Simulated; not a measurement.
Cr(C6H5OMe)(CO)3 (C10H8CrO4), 23 atoms. Hardware: 4 threads of Arm Neoverse N1 on a shared host.

The 6-31G sets use Cartesian d functions.

Task: How many basis functions does each of these runs have, and roughly what does it cost? r2SCAN-D4/def2-SVP, charge 0 triplet, energy, from earlier orbitals; PBE-D4/def2-TZVP, charge 0 singlet, energy and forces, from earlier orbitals; B3LYP-D4/6-31G, charge 0 singlet, energy, from earlier orbitals; r2SCAN-D4/def2-TZVP, charge 0 singlet, energy, from earlier orbitals; PBE-D4/def2-SVP, charge 0 singlet, energy, from earlier orbitals; PBE-D4/def2-SVP, charge 1 doublet, relaxation, 7 steps; PBE0-D4/def2-SVP, charge 1 doublet at the geometry of the charge 0 singlet, energy; HF/6-31G, charge 0 singlet, energy, from earlier orbitals; HF/STO-3G, charge 0 quintet, energy, from earlier orbitals; PBE0-D4/def2-TZVP, charge 0 quintet, energy, from earlier orbitals; PBE0-D4/def2-TZVP, charge 0 singlet, energy and forces, from earlier orbitals; r2SCAN-D4/def2-TZVP, charge 0 quintet, energy, from earlier orbitals.

Result: Other jobs shared the machine, so times can vary by a factor of up to 3. A dash marks memory too small to be measured apart from the calling script's.

```csv
run,functions,fitting or Cholesky vectors,wall time,peak host memory (GiB)
"HF/6-31G, charge 0 singlet, energy, from earlier orbitals",171,2100,10 s,–
"PBE-D4/def2-SVP, charge 0 singlet, energy, from earlier orbitals",267,3013,13 s,–
"B3LYP-D4/6-31G, charge 0 singlet, energy, from earlier orbitals",171,2100,14 s,–
"HF/STO-3G, charge 0 quintet, energy, from earlier orbitals",96,1371,24 s,–
"PBE-D4/def2-TZVP, charge 0 singlet, energy and forces, from earlier orbitals",527,3185,34 s,1.8
"r2SCAN-D4/def2-TZVP, charge 0 singlet, energy, from earlier orbitals",527,3185,51 s,1.9
"r2SCAN-D4/def2-SVP, charge 0 triplet, energy, from earlier orbitals",267,3013,61 s,–
"PBE0-D4/def2-SVP, charge 1 doublet at the geometry of the charge 0 singlet, energy",267,2739,85 s,1.8
"PBE0-D4/def2-TZVP, charge 0 singlet, energy and forces, from earlier orbitals",527,3245,1.8 min,3.7
"r2SCAN-D4/def2-TZVP, charge 0 quintet, energy, from earlier orbitals",527,3185,2 min,2
"PBE-D4/def2-SVP, charge 1 doublet, relaxation, 7 steps",267,3013,2 min,–
"PBE0-D4/def2-TZVP, charge 0 quintet, energy, from earlier orbitals",527,3642,2.7 min,4.8
```
